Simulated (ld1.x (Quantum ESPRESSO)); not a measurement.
## Which change was made? (Ta, PAW)

tantalum, PAW, made with ld1.x (Quantum ESPRESSO) 7.5 (LDA (PZ), fully relativistic). Core [Xe] 4f14, reference 5d3 6s2 6p0. Waves: 6s (bound): rcut 2.10, rcutus 2.80 bohr; 6s channel at 2.2 Ry: rcut 2.10, rcutus 2.80 bohr; 6p (bound, empty): rcut 3.55, rcutus 4.35 bohr; 6p channel at 4.1 Ry: rcut 3.55, rcutus 4.35 bohr; 5d (bound): rcut 1.70, rcutus 1.90 bohr; 5d channel at 0.9 Ry: rcut 1.70, rcutus 1.90 bohr. Local part: all-electron potential smoothed inside 2.80 bohr (lloc = -1). Core correction: a·sin(br)/r model core, default radius (ld1.x builds one for every PAW set, though the input has nlcc=.false.). Augmentation charge: PSQ, inside the norm-conserving radii.

Open shells are filled in proportion to 2j + 1 (rel_dist='average').

Cutoffs, loose and tight: the cutoffs (Ry, on a coarse ladder) from which the occupation-weighted sum of valence levels, in a spherical-Bessel basis at the reference potential, stays within 10 and 1 mRy of its value at 400 Ry. They do not see the model core or the augmentation charge, which bear on the density cutoff. Test errors are all-electron minus pseudo excitation energies from the reference, over the configurations 5d3 6s1 6p0; 5d3 6s0 6p0; 5d2 6s0 6p0; 5d3 6s0 6p2; 5d2 6s2 6p1; 5d3 6s1 6p1; 5d3.5 6s1.5 6p0; variants that change the core or the reference have their own tests.

The base gives: outcome: generated; bound ghosts: not determined; largest test error (meV): -227.

After one change the result is: outcome: failed: run_pseudo: Errors in PS-KS equation. Which change was it?
A. all radii but the core radius scaled by about 0.86 (s 2.40, p 3.72, d 1.62 bohr, rcut 1.80/3.04/1.46); local potential all-electron potential smoothed inside 2.40 bohr (lloc = -1)
B. all radii but the core radius scaled by about 0.75 (s 2.10, p 3.26, d 1.42 bohr, rcut 1.56/2.66/1.28); local potential all-electron potential smoothed inside 2.10 bohr (lloc = -1)
C. all radii but the core radius scaled by about 1.39 (s 3.88, p 6.02, d 2.64 bohr, rcut 2.90/4.92/2.36); local potential all-electron potential smoothed inside 3.88 bohr (lloc = -1)

B. The others give: all radii but the core radius scaled by about 0.86 (s 2.40, p 3.72, d 1.62 bohr, rcut 1.80/3.04/1.46); local potential all-electron potential smoothed inside 2.40 bohr (lloc = -1) → outcome: failed: new_paw_hamiltonian: negative rho | all radii but the core radius scaled by about 1.39 (s 3.88, p 6.02, d 2.64 bohr, rcut 2.90/4.92/2.36); local potential all-electron potential smoothed inside 3.88 bohr (lloc = -1) → outcome: failed: find_q: problem finding q.

Time and hardware: 4 timed runs behind this (3 unconverged or failed) lasted 0.18 to 3.3 s of wall time each, on one thread (processor not recorded).
